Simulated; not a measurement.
Rb5+, configuration [Ne] 3s2 3p5 3d10 4s2 4p3 (not the ground configuration). Method: non-relativistic Kohn-Sham, PBE, spin-polarised, spherical densities, point nucleus; open shells are filled with parallel spins first (spin-orbit coupling, left out, can overturn this in heavy ions); relativity is left out, which matters for an element this heavy; computed with a radial shooting solver on a logarithmic mesh with Libxc functionals.

Radial electron density D(r) = 4 pi r^2 rho(r):

```
   r/bohr * D(r) (the largest magnitude, 54, reaches the edge; | marks zero)
  0.00229 | *
 0.002958 |  *
 0.003821 |    *
 0.004936 |       *
 0.006428 |           *
 0.008303 |                *
  0.01073 |                      *
  0.01397 |                              *
  0.01804 |                                      *
   0.0233 |                                           *
   0.0301 |                                             *
   0.0392 |                                           *
  0.05063 |                                      *
  0.06541 |                                      *
  0.08517 |                                            *
     0.11 |                                                     *
   0.1421 |                                                      *
   0.1836 |                                            *
    0.239 |                                 *
   0.3088 |                                 *
   0.3989 |                                      *
   0.5194 |                                *
   0.6709 |                  *
   0.8667 |        *
    1.119 |     *
    1.458 |    *
    1.883 | *
    2.432 *
    3.167 *
    4.091 *
```

D(r) has 3 maxima, at r = 0.0294, 0.129, 0.409 bohr, and minima at 0.0599, 0.270 bohr, inside which lie 2.07, 11.18 electrons.

Cost: the calculation behind this needed 0.19 s (wall time) on one thread (processor not recorded).
